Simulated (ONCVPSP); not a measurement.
# PBEsol ONCV dataset for nickel, non-relativistic all-electron reference.

The input file (ONCVPSP 4.0.1):

```
# ATOM AND REFERENCE CONFIGURATION
# atsym  z   nc   nv     iexc    psfile
  Ni 28.00    5    1  -116133      upf
#
#   n    l    f
    1    0    2.00
    2    0    2.00
    2    1    6.00
    3    0    2.00
    3    1    6.00
    3    2    7.00
#
# PSEUDOPOTENTIAL AND OPTIMIZATION
# lmax
    3
#
#   l,   rc,      ep,       ncon, nbas, qcut
    0    1.25    0.11    5    8    5.70
    1    1.10    0.15    3    7    7.10
    2    1.50    0.00    4    8    9.50
    3    1.55    0.19    4    8    7.20
#
# LOCAL POTENTIAL
# lloc, lpopt,  rc(5),   dvloc0
    4    4    0.90    1.00
#
# VANDERBILT-KLEINMAN-BYLANDER PROJECTORs
# l, nproj, debl
    0    3    1.50
    1    2    2.10
    2    2    4.00
    3    2    2.00
#
# MODEL CORE CHARGE
# icmod, fcfact, rcfact
    0    0.00    0.00
#
# LOG DERIVATIVE ANALYSIS
# epsh1, epsh2, depsh
   -3.00    5.00    0.02
#
# OUTPUT GRID
# rlmax, drl
    6.00    0.01
#
# TEST CONFIGURATIONS
# ncnf
    4
# nvcnf
#   n    l    f
    2
    3    2    8.00
    4    0    2.00
#
    2
    3    2    8.00
    4    0    1.00
#
    1
    3    2    8.00
#
    1
    3    2    9.00
#
```

Command:

```bash
oncvpspnr.x < Ni.dat > Ni.out
```

Resulting log (shortened: citation, most of the input echo, consistency checks and plot data are left out):

```
ONCVPSP  (Optimized Norm-Conservinng Vanderbilt PSeudopotential)
scalar-relativistic version 4.0.1

#   n    l    f        energy (Ha)
    1    0    2.00    -2.9967924E+02
    2    0    2.00    -3.6829211E+01
    2    1    6.00    -3.2349256E+01
    3    0    2.00    -5.4074402E+00
    3    1    6.00    -4.0337907E+00
    3    2    7.00    -1.7392920E+00

Reference configufation results
  iterations    20
  all-electron total energy (Ha)   -1.50436364D+03

Begin loop to  construct optimized pseudo wave functions
and semi-local pseudopoentials for all angular momenta

   Wellstate for l =  0  n =  6
     eigenvalue =   0.1100
     asymptotic potential =   0.6100
     half-point radius =  5.3828

   Wellstate for l =  0  n =  6
     eigenvalue =   1.6100
     asymptotic potential =   2.1100
     half-point radius =  2.7612

   Wellstate for l =  0  n =  7
     eigenvalue =   3.1100
     asymptotic potential =   3.6100
     half-point radius =  3.1849

Calculating optimized projector #   1

 for l=   0

    Fraction of norm inside rc  0.021950
    Optimizing pswf for qcut=   5.69 a_B^-1,  ecut=  16.22 Ha

optimize: ERROR ps0norm > uunorm, code will stop
```

oncvpspnr.x prints “scalar-relativistic version” in its banner although the run is non-relativistic.

The run stopped because the continuity conditions at rc already need more norm inside rc than the all-electron wave has, so norm conservation cannot be met.

The run took about 0.51 s on one core of a shared server CPU.
